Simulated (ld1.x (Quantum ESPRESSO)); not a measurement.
**O: RRKJ pseudisation with LDA (PZ), scalar-relativistic reference atom.**

```
Element                 : oxygen (O)
Generator               : ld1.x (Quantum ESPRESSO) 7.5
Type                    : norm-conserving RRKJ (Kleinman–Bylander form)
Functional              : LDA (PZ)
Relativity              : scalar-relativistic
Frozen core             : [He]
Valence charge          : 6
Reference configuration : 2s1 2p5
Partial waves           : 2s (bound): rc 0.60 bohr; 3d channel at 0.35 Ry: rc 1.35 bohr; 2p (bound): rc 1.40 bohr
Local potential         : the p channel
Core correction         : a·sin(br)/r model core inside 0.35 bohr
```

All-electron outer shells of the reference configuration (LDA (PZ), scalar-relativistic, ld1.x):

```
shell  level (eV)  outermost node (bohr)  outermost maximum (bohr)
   1s     -511.50                      –                      0.13
   2s      -24.21                   0.28                      0.88
   2p       -9.60                      –                      0.82
```

(1) Does the generator finish with these settings?

Results:

(1) No. ld1.x (Quantum ESPRESSO) 7.5 stopped with "compute_chi: n is too large": the Bessel-function wave could not be built (negative determinant in compute_phi), and the routine for χ then failed on it.

The calculation behind this lasted 0.04 s of wall time on one thread (processor not recorded).
